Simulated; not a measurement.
**Abstraction of Cl: CHBrClF + CBrCl2 → CHBrF + CBrCl3**

Species: CHBrClF (bromochlorofluoromethane) `FC(Cl)Br`, singlet; CBrCl2 `Cl[C](Cl)Br`, doublet; CHBrF `F[CH]Br`, doublet; CBrCl3 (bromotrichloromethane) `ClC(Cl)(Cl)Br`, singlet. A radical takes Cl: the energy is the difference in strength between two C–Cl bonds in different surroundings.

Shapes, held fixed at every level: PBE0-D4/def2-TZVP. Programs: an electronic-structure code. The zero-point and thermal change to 298 K, harmonic and unscaled (PBE0-D4/def2-TZVP), is -4.1 kJ/mol.

```json
{"level": "MP2/def2-SVP", "kind": "perturbation theory", "ΔH(298 K) (kJ/mol)": "+42.4", "less CCSD(T)/def2-TZVPP": "-10.8"}
{"level": "r2SCAN-D4/def2-TZVPP", "kind": "meta-GGA", "ΔH(298 K) (kJ/mol)": "+59.0", "less CCSD(T)/def2-TZVPP": "+5.8"}
{"level": "PBE0-D4/def2-TZVPP", "kind": "global hybrid", "ΔH(298 K) (kJ/mol)": "+58.5", "less CCSD(T)/def2-TZVPP": "+5.3"}
{"level": "wB97M-V/def2-TZVPP", "kind": "range-separated hybrid", "ΔH(298 K) (kJ/mol)": "+53.7", "less CCSD(T)/def2-TZVPP": "+0.5"}
{"level": "B2PLYP/def2-TZVPP", "kind": "double hybrid", "ΔH(298 K) (kJ/mol)": "+57.0", "less CCSD(T)/def2-TZVPP": "+3.8"}
{"level": "CCSD/def2-TZVPP", "kind": "coupled cluster or CI", "ΔH(298 K) (kJ/mol)": "+55.6", "less CCSD(T)/def2-TZVPP": "+2.4"}
{"level": "CCSD(T)/def2-TZVPP", "kind": "coupled cluster or CI", "ΔH(298 K) (kJ/mol)": "+53.2", "less CCSD(T)/def2-TZVPP": "0.0"}
```

The highest level, CCSD(T)/def2-TZVPP, gives ΔH(298 K) = +53.2 kJ/mol; the levels span +42.4 to +59.0. The column of differences is taken from that level and isn't an error. No measured value is set beside it here. Open shells run unrestricted. Relativity is left out for Br. Outer-core shells of Br are correlated in most correlated rows, in sets that cover them unevenly.

Timing: 28 timed runs behind this (inputs of 4 to 5 atoms) took 1.8 s to 2.1 min of wall time each (median 5.5 s), on 2 to 4 threads of Arm Neoverse V1 (where recorded). Of these: PBE0-D4/def2-TZVPP single point (4 runs), 1.8 to 3.6 s each; r2SCAN-D4/def2-TZVPP single point (4 runs), 2.9 to 5.5 s each; wB97M-V/def2-TZVPP single point (4 runs), 7.5 to 12 s each; PBE0-D4/def2-TZVP vibrational analysis (4 runs), 41 to 66 s each. The times give a sense of scale, and aren't a controlled comparison. Some hosts were shared, so the times are rough. The program was a development build.
